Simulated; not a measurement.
The numbers below are computed, except where a source is named.
All-electron atom: Tb2+ in [Xe] 4f9.

Level of theory: Dirac Kohn-Sham, PBE, spin-unpolarised, spherical densities, finite nucleus; open shells fill j = l - 1/2 first; Fermi nuclear charge, rms radius 5.06 fm (a radial shooting solver on a logarithmic mesh with Libxc functionals).

Energy parts (eV):
| part | energy |
|---|---|
| total | -318845.45 |
| kinetic | 348653.73 |
| electron-nucleus | -784021.29 |
| Hartree | 123514.06 |
| exchange-correlation | -6991.94 |

Orbitals (lengths in bohr, moments of r in powers of bohr; r(max) is where P^2 peaks; r(90%) holds 90 % of the orbital's charge):
orbital  occ.  eigenvalue (eV)  r(90%)   r(max)      <r^2>   <1/r>
1s1/2       2        -51809.04  0.0389  0.01364  0.0006317   73.09
2s1/2       2        -8595.234   0.142  0.07767   0.009829   17.47
2p1/2       2        -8169.305   0.125  0.05859   0.007124   17.45
2p3/2       4        -7422.721   0.134  0.06451   0.008354   15.35
3s1/2       2        -1916.701   0.351   0.2200    0.06538   6.377
3p1/2       2        -1731.363   0.344   0.2073    0.06080   6.293
3p3/2       4        -1577.239   0.362   0.2197    0.06780   5.760
3d3/2       4        -1257.782   0.334   0.1744    0.05394   5.640
3d5/2       6        -1224.155   0.339   0.1779    0.05589   5.508
4s1/2       2        -390.4691   0.778   0.5052     0.3313   2.663
4p1/2       2        -317.8401   0.805   0.5090     0.3481   2.556
4p3/2       4        -283.5571   0.849   0.5356     0.3869   2.374
4d3/2       4        -163.9444   0.930   0.5422     0.4436   2.152
4d5/2       6        -157.7553   0.946   0.5508     0.4591   2.107
4f5/2       6         -17.1091    1.56   0.5534      1.067   1.521
4f7/2       3         -16.3241    1.59   0.5587      1.116   1.498
5s1/2       2         -61.2671    1.92    1.184      1.981   1.003
5p1/2       2         -41.7555    2.19    1.294      2.535  0.8808
5p3/2       4         -37.3501    2.34    1.376      2.883  0.8172

The highest occupied level is 4f7/2 at -16.324 eV. For comparison, the ionisation energy in NIST's Atomic Spectra Database is 21.82 eV (semi-empirical). In exact Kohn-Sham theory the highest level is minus the ionisation energy, but local and semilocal functionals leave it too shallow, through self-interaction and a potential that decays too fast; potentials with the right tail come closer.

Beside tabulated values, note that spin-unpolarised runs miss the spin-polarisation part of the exchange energy of open shells.

Run time: the run behind this took 0.19 s of wall time on one thread (processor not recorded).
